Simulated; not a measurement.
`C#[C][GeH2][GaH2]`. Total charge 0; spin multiplicity 1. Correlated methods include outer-core shells of Ga, Ge, which these sets cover unevenly. Scalar relativity is left out up to krypton.

Cartesian coordinates in Å:
```
C -0.9160 2.0761 -1.0569
C -0.4699 0.9573 -0.9835
Ge 0.2429 -0.7932 -0.7117
Ga 0.5112 -0.8817 1.7209
H -1.3113 3.0622 -1.1432
H -0.7680 -1.7917 -1.3014
H 1.5465 -0.8837 -1.5236
H 1.8447 -0.3784 2.3786
H -0.6800 -1.3668 2.6208
```

(1) Give the diagnostics of a CCSD(T)/def2-TZVPP run (frozen core). (Best estimate.)

Results:

(1) Computed: T1 = 0.0130, largest single amplitude 0.019, largest double 0.032, (T) share of the correlation energy 4.3 %, 9 CCSD cycles. The RHF solution is stable towards an unrestricted one. T1 lies under the customary mark of 0.02 for closed shells.
